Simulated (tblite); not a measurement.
C7H9F.
SMILES with atom numbers: `[CH2:1]=[CH:2][C@:3]([CH3:4])([F:5])[C:6]#[C:7][CH3:8]` (hydrogens: H9, H10 on C1; H11 on C2; H12, H13, H14 on C4; H15, H16, H17 on C8)

The geometry is computed with GFN2-xTB (gas phase).

(1) List the bond lengths, angles and torsions at this level.

## Answers

(1) 
| bond | length (pm) | order |
| --- | --- | --- |
| C1=C2 | 131.8 | double |
| C2–C3 | 150.8 | single |
| C3–C4 | 153.2 | single |
| C3–F5 | 139.7 | single |
| C3–C6 | 145.9 | single |
| C6≡C7 | 119.9 | triple |
| C7–C8 | 144.4 | single |
| C1–H9 | 107.6 | single |
| C1–H10 | 107.7 | single |
| C2–H11 | 108.1 | single |
| C4–H12, C4–H13, C4–H14 | 108.7 | single |
| C8–H15, C8–H16, C8–H17 | 108.9 | single |

Bonds in one row agree within 1 pm and their mean is given. Orders are formal, as drawn. A selection of angles:
| angle | degrees |
| --- | --- |
| C1–C2–C3 | 124.6 |
| C2–C3–C4 | 111.1 |
| C2–C3–F5 | 109.7 |
| C2–C3–C6 | 109.4 |
| C4–C3–F5 | 107.4 |
| C4–C3–C6 | 110.8 |
| F5–C3–C6 | 108.4 |
| C3–C6–C7 | 177.8 |
| C6–C7–C8 | 178.8 |

Torsions: C1–C2–C3–C4 117° (anticlinal).

The C–C distances run from 1.199 Å (C6≡C7, drawn triple) to 1.532 Å (C3–C4, drawn single), a spread of 0.333 Å. Of the pairs four or more bonds apart, F5···H10 is among the closest relative to their van der Waals radii: 2.41 Å, 90 % of the sum of Bondi's values.

Point group: C1 (no symmetry element, even within 0.4 Å). GFN2-xTB frequencies show an imaginary mode (21i cm⁻¹), so the point is no minimum at that level.

Wall time of the runs with 17 atoms in the input: GFN2-xTB geometry optimisation, 0.1 s; GFN2-xTB harmonic vibrations run, 0.42 s. They ran on one thread of Arm Neoverse V2. The times give a sense of scale, and aren't a controlled comparison. The hosts were shared with other jobs.
